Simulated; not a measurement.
Results of a calculation; reference values are marked as such.
All-electron atom: Pm in [Xe] 4f5 6s2. Code: a radial shooting solver on a logarithmic mesh with Libxc functionals. Model: scalar-relativistic Kohn-Sham, PBE, spin-polarised, spherical densities, finite nucleus; open shells are filled with parallel spins first (spin-orbit coupling, left out, can overturn this in heavy ions); Fermi nuclear charge, rms radius 4.962 fm.

Unscreened Slater integrals over Kohn-Sham orbitals (cm^-1). They are taken over the spin-up orbitals. Empty in this configuration: 5d.

integral,value
"F0(4f,4f)",200750
"F2(4f,4f)",91688
"F4(4f,4f)",56843
"F6(4f,4f)",40707
"F0(4f,6s)",59418
"G3(4f,6s)",2372.1
"F0(4f,5p)",137450
"F2(4f,5p)",50287
"G2(4f,5p)",29736
"G4(4f,5p)",22177
"F0(4f,5s)",154430
"G3(4f,5s)",33099
"F0(4f,5d)",84098
"F2(4f,5d)",19933
"F4(4f,5d)",9833.5
"G1(4f,5d)",11876
"G3(4f,5d)",8506.2
"G5(4f,5d)",6227.9
"F0(6s,6s)",45708
"F0(6s,5p)",57443
"G1(6s,5p)",3905.1
"F0(6s,5s)",58222
"G0(6s,5s)",2052.9
"F0(6s,5d)",51088
"G2(6s,5d)",18002
"F0(5p,5p)",117550
"F2(5p,5p)",63117
"F0(5p,5s)",126210
"G1(5p,5s)",84048
"F0(5p,5d)",79180
"F2(5p,5d)",33379
"G1(5p,5d)",36520
"G3(5p,5d)",22188
"F0(5s,5s)",137640
"F0(5s,5d)",81604
"G2(5s,5d)",21444
"F0(5d,5d)",62833
"F2(5d,5d)",30248
"F4(5d,5d)",19237

Derived for the open shells (J is the average intra-shell exchange parameter used in DFT+U). 4f: F4/F2 = 0.620, F6/F2 = 0.444, J = (286 F2 + 195 F4 + 250 F6)/6435 = 7379 cm^-1.

Cost: the calculation behind this took 0.29 s on one thread (processor not recorded).
